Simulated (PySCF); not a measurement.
**Spin-rotation constants: `CCCCP(CN(C)C)C(F)(F)F`, C8H17F3NP**

Geometry:
```tsv
atom	x (Å)	y (Å)	z (Å)
C1	4.461	0.516	-0.739
C2	2.978	0.497	-1.085
C3	2.138	-0.028	0.077
C4	0.649	-0.037	-0.267
P5	-0.383	-0.683	1.130
C6	-2.050	-0.578	0.290
N7	-2.381	0.818	0.110
C8	-3.447	1.000	-0.855
C9	-2.690	1.455	1.372
C10	-0.178	-2.533	0.762
F11	-0.294	-2.870	-0.536
F12	-1.113	-3.240	1.417
F13	1.013	-2.998	1.164
H14	4.806	-0.486	-0.491
H15	4.646	1.161	0.117
H16	5.047	0.882	-1.578
H17	2.649	1.506	-1.344
H18	2.819	-0.139	-1.959
H19	2.302	0.598	0.957
H20	2.469	-1.039	0.326
H21	0.292	0.982	-0.442
H22	0.462	-0.624	-1.172
H23	-1.988	-1.059	-0.692
H24	-2.793	-1.122	0.903
H25	-3.154	0.556	-1.805
H26	-3.605	2.067	-1.006
H27	-4.395	0.547	-0.530
H28	-1.840	1.334	2.045
H29	-2.856	2.518	1.205
H30	-3.581	1.026	1.855
```

The calculation used GIAO BHandHLYP/pcSseg-1 magnetisability, rotational g tensor and spin-rotation constants, non-relativistic, gas phase in PySCF 2.14.0. Geometry: GFN2-xTB.

Problem. Give the nuclear spin-rotation constants along the inertial axes (H = +C I·J) beside the isotropic shieldings.

Solution. Rotational constants 0.7045, 0.4467, 0.3151 GHz. A star marks the isotopologue with that one atom substituted, in its own axes.
| atom | isotope | Caa (kHz) | Cbb (kHz) | Ccc (kHz) | mean (kHz) | σ (ppm) |
| --- | --- | --- | --- | --- | --- | --- |
| P5 | 31P | 1.202 | 0.622 | 0.467 | 0.764 | 342.0 |
| N7 | 14N | 0.031 | 0.018 | 0.011 | 0.020 | 235.8 |
| F11 | 19F | 0.716 | 0.718 | 0.249 | 0.561 | 272.8 |
| F12 | 19F | 0.898 | 0.490 | 0.387 | 0.592 | 261.9 |
| F13 | 19F | 0.719 | 0.591 | 0.415 | 0.575 | 258.5 |
| H14 | 1H | -0.064 | 0.003 | -0.036 | -0.033 | 30.9 |
| H15 | 1H | -0.077 | -0.044 | 0.002 | -0.040 | 30.9 |
| H16 | 1H | -0.042 | -0.031 | -0.021 | -0.031 | 30.6 |
| H17 | 1H | -0.067 | 0.007 | -0.036 | -0.032 | 30.6 |
| H18 | 1H | -0.077 | -0.043 | 0.004 | -0.039 | 30.5 |
| H19 | 1H | -0.074 | -0.045 | 0.003 | -0.039 | 30.5 |
| H20 | 1H | -0.058 | 0.005 | -0.038 | -0.030 | 30.4 |
| H21 | 1H | -0.066 | 0.008 | -0.036 | -0.031 | 30.0 |
| H22 | 1H | -0.076 | -0.047 | 0.006 | -0.039 | 30.1 |
| H23 | 1H | -0.072 | -0.050 | 0.012 | -0.037 | 29.0 |
| H24 | 1H | -0.015 | -0.023 | -0.034 | -0.024 | 29.4 |
| H25 | 1H | -0.061 | -0.045 | 0.003 | -0.035 | 29.5 |
| H26 | 1H | -0.077 | 0.015 | -0.032 | -0.031 | 29.3 |
| H27 | 1H | 0.000 | -0.033 | -0.035 | -0.023 | 29.9 |
| H28 | 1H | -0.025 | -0.041 | -0.013 | -0.026 | 28.8 |
| H29 | 1H | -0.075 | 0.014 | -0.034 | -0.032 | 29.6 |
| H30 | 1H | -0.006 | -0.034 | -0.034 | -0.025 | 30.3 |
| C1 | 13C* | 0.090 | 0.066 | 0.046 | 0.068 | 169.2 |
| C2 | 13C* | 0.110 | 0.073 | 0.051 | 0.078 | 156.3 |
| C3 | 13C* | 0.111 | 0.078 | 0.051 | 0.080 | 153.9 |
| C4 | 13C* | 0.102 | 0.081 | 0.048 | 0.077 | 157.8 |
| C6 | 13C* | 0.151 | 0.075 | 0.072 | 0.099 | 128.3 |
| C8 | 13C* | 0.133 | 0.094 | 0.053 | 0.093 | 136.9 |
| C10 | 13C* | 0.237 | 0.134 | 0.101 | 0.157 | 48.3 |

For the geometry as given, no vibrational averaging.

Cost: the PySCF run behind this (30 atoms in its input) took 4.7 min (wall time) on one thread of Arm Neoverse N1, with a peak memory of 1.8 GiB. The host was shared, so the time is rough.
